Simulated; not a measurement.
Reactions of C$_{2}$H$_{8}$GaN (`[CH3][Ga]([CH3])[NH2]`).

Isolated molecules relaxed with PBE0-D4/def2-TZVP; ΔE leaves out vibrations. CCSD(T)/CBS is the MP2 limit (def2-TZVPP, def2-QZVPP) plus CCSD(T) − MP2 in def2-TZVPP, frozen cores. This one scheme is used for every species. DFT in def2-TZVPP. B3LYP here is the variant with VWN-RPA as its local correlation; programs differ in this. Elements past krypton have def2 core potentials. For Br, Ga, In, Mg outer-core shells are correlated without core-valence functions, which leaves a few kJ/mol of doubt a bond. Scalar relativity is left out up to krypton. Each species was taken in one conformer, which may not be the lowest.

| reaction | HF/CBS(def2) (kJ/mol) | r2SCAN-D4 (kJ/mol) | B3LYP-D4 (kJ/mol) | CCSD/CBS(def2) (kJ/mol) |
| --- | --- | --- | --- | --- |
| `[CH3][Ga]([CH3])[NH2]` + H₂O → `[CH3][Ga]([CH3])[OH]` + NH₃ | -27 | -27 | -25 | -19 |
| `[CH3][Ga]([CH3])[NH2]` + `N=CS` → `C/N=C/S` + `[CH3][GaH][NH2]` | 44 | 53 | 50 | 58 |
| `[CH3][Ga]([CH3])[NH2]` + `C[S][AlH2]` → `[CH3][AlH][S]C` + `[CH3][GaH][NH2]` | -11 | -15 | -12 | -8 |
| `[CH3][Ga]([CH3])[NH2]` + H₂ → `[CH3][GaH][CH3]` + NH₃ | 15 | 37 | 34 | 36 |
| `[CH3][Ga]([CH3])[NH2]` + `CN(C)N[SiH3]` → `CN(C)[NH][Ga]([CH3])[CH3]` + `N[SiH3]` | -12 | -14 | -14 | -13 |
| `[CH3][Ga]([CH3])[NH2]` + fluoromethane → `[CH3][GaH][NH2]` + `CCF` | 7 | 14 | 16 | 19 |
| `[CH3][Ga]([CH3])[NH2]` + `N#CB(N)O` → `[CH3][Ga]([CH3])[C]#N` + `NB(N)O` | -45 | -24 | -26 | -29 |
| `[CH3][Ga]([CH3])[NH2]` + `[OH][In]([OH])[Br]` → `C[O][In]([OH])[Br]` + `[CH3][GaH][NH2]` | 79 | 92 | 88 | 98 |
| `[CH3][Ga]([CH3])[NH2]` + `C[O][MgH]` → `C[O][Ga]([CH3])[NH2]` + `[CH3][MgH]` | 71 | 68 | 67 | 73 |
| `[CH3][Ga]([CH3])[NH2]` + `CN(C)N` → `CN(C)[NH][Ga]([CH3])[CH3]` + NH₃ | 10 | -3 | -6 | -1 |

(1) Give the CCSD(T)/CBS values in the same order. (Estimate.)

Largest T1 diagnostic: 0.015, for `C[O][In]([OH])[Br]`.

Answers

(1) The calculation gave: -19, 58, -8, 40, -14, 21, -26, 98, 71, -4 kJ/mol.

Wall-clock times of runs on species here (2 to 20 atoms): PBE0-D4/def2-TZVPP single point (25 runs), 0.05 to 7 s each on 2 to 4 threads, plus one NVIDIA H100 GPU for 2 of the runs; PBE0-D4/def2-TZVP vibrational analysis (20 runs), 0.15 s to 4.1 min each on 2 to 4 threads, plus one NVIDIA H100 GPU for 2 of the runs. They ran on various AMD EPYC and Arm Neoverse processors (where recorded). Some hosts and some GPUs were shared with other jobs. The program was a development build.
